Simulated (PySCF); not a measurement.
# Simulated characterisation data

All values are calculated (PySCF 2.14.0 with density-fitted response routines): shieldings: GIAO PBE0/pcSseg-1, GFN2-xTB structure. Gas phase, one averaged value for each set of equivalent atoms, non-relativistic Hamiltonian, one conformer.

Chemical shifts δ = σref − σ; TMS for 1H (σref 31.72) and 13C (σref 186.93), all at this level. Splittings of carbon signals by F and P are missing where no couplings were computed. Where no couplings were computed, multiplicities follow the n + 1 count of equivalent neighbours, and m marks all less simple cases (inequivalent or close neighbours, rings, F or P nearby). Shifts are as computed. Against solution values, carbons near 30 ppm lie about +3 ppm off and those near 130 ppm about +5 ppm. Of 1211 compounds with measured shifts, 218 miss one by over three times the rms of a fit or turn the order of signals round; such compounds aren't used in these exercises. OH and NH positions are gas-phase values without hydrogen bonding to other molecules.

**1.** `N[Si@@H]([SiH3])C1CC1`, C₃H₁₁NSi₂. 1H NMR (400 MHz, computed): δ 5.53 (m, 1H), 3.31 (d, 3H), 0.75 (m, 1H), 0.62 (m, 1H), 0.61 (m, 1H), 0.19 (m, 1H), -0.28 (m, 1H), -0.29 (br s, 2H). 13C{1H} NMR (computed): δ 3.6, 2.3, -2.5.

**2.** `C#C[P@]1(=N)C[C@H](C=C)C1`, C₇H₁₀NP. 1H NMR (400 MHz, computed): δ 6.84 (m, 1H), 5.22 (m, 1H), 5.18 (m, 1H), 2.92 (m, 2H), 2.67 (m, 2H), 2.55 (m, 1H), 2.22 (m, 1H), 1.82 (br s, 1H). 13C{1H} NMR (computed): δ 153.2, 118.4, 94.3, 87.2, 55.8, 31.1.

**3.** SMILES C(C#CC)C(=O)OC(C)=O, C₇H₈O₃. 1H NMR (400 MHz, computed): δ 3.15 (s, 2H), 2.14 (s, 3H), 2.02 (s, 3H). 13C{1H} NMR (computed): δ 170.3, 167.0, 88.1, 77.1, 30.6, 24.2, 4.7.

Time and hardware: 3 timed runs behind this (PBE0/pcSseg-1 NMR shielding; inputs of 17 to 19 atoms) needed 43 to 66 s of wall time each, on one thread of various Arm Neoverse and Intel Xeon processors. The hosts were shared, so the times are rough.
